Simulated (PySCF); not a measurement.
Isomers of C5H6F2O. The calculation used TDDFT wB97X-D/def2-SVPD, vertical, gas phase, core orbitals frozen in the response (PySCF 2.14.0, density-fitted response routines). Geometries: PBE0-D3(BJ)/def2-SVP; one conformer of each isolated species. Triplets are in the Tamm–Dancoff approximation.

A. `FCC1=CCO[C@H]1F`
B. `FC(F)[C@H]1C=CCO1`
C. `C=C/C=C\OC(F)F`
D. `FC(F)/C=C\[C@@H]1CO1`

Lowest singlet levels (six at most, fewer where fewer were computed) with oscillator strengths:

1. 6.43 eV (f 0.131); 7.29 eV (f 0.001); 7.84 eV (f 0.158); 8.00 eV (f 0.016); 8.16 eV (f 0.034); 8.24 eV (f 0.019); T1 4.40 eV
2. 7.03 eV (f 0.298); 7.53 eV (f 0.059); 7.76 eV (f 0.007); 8.04 eV (f 0.009); 8.36 eV (f 0.006); 8.52 eV (f 0.007); T1 4.45 eV
3. 6.56 eV (f 0.024); 6.67 eV (f 0.315); 7.63 eV (f 0.008); 7.76 eV (f 0.026); 8.41 eV (f 0.014); 8.57 eV (f 0.071); T1 4.15 eV
4. 5.60 eV (f 0.755); 6.66 eV (f 0.004); 7.18 eV (f 0.030); 7.39 eV (f 0.028); 7.50 eV (f 0.001); 7.54 eV (f 0.011); T1 3.13 eV

Task: Which spectrum belongs to which structure?

Result: 1 = B, 2 = A, 3 = D, 4 = C.
- A: S1 at 7.03 eV, HOMO→LUMO (85%), HOMO-1→LUMO (11%); Löwdin shares by element: HOMO carbon 73% or more (atoms not listed hold the other 27%); LUMO carbon 67% or more, hydrogen 5% or more (atoms not listed hold the other 28%); HOMO -9.67 and LUMO 1.43 eV.
- B: S1 at 6.43 eV, HOMO→LUMO (92%); Löwdin shares by element: HOMO carbon 45% or more, oxygen 20% (atoms not listed hold the other 36%); LUMO carbon 68% or more, hydrogen 5% or more (atoms not listed hold the other 26%); HOMO -9.13 and LUMO 1.67 eV.
- C: S1 at 5.60 eV, HOMO→LUMO (97%); Löwdin shares by element: HOMO carbon 79% or more (atoms not listed hold the other 21%); LUMO carbon 80% or more (atoms not listed hold the other 20%); HOMO -8.40 and LUMO 0.74 eV.
- D: S1 at 6.56 eV, HOMO-1→LUMO (88%); Löwdin shares by element: HOMO carbon 67% or more, oxygen 9% (atoms not listed hold the other 24%); LUMO carbon 73% or more (atoms not listed hold the other 27%); HOMO -9.76 and LUMO 0.93 eV.
B and D have S1 within 0.13 eV of each other; their strongest listed levels stand at 7.84 eV (f 0.158) and 6.67 eV (f 0.315).

Timing: 4 timed runs behind this (TDDFT wB97X-D/def2-SVPD; inputs of 14 atoms) needed 56 s to 2.9 min of wall time each, on one thread (processor not recorded).
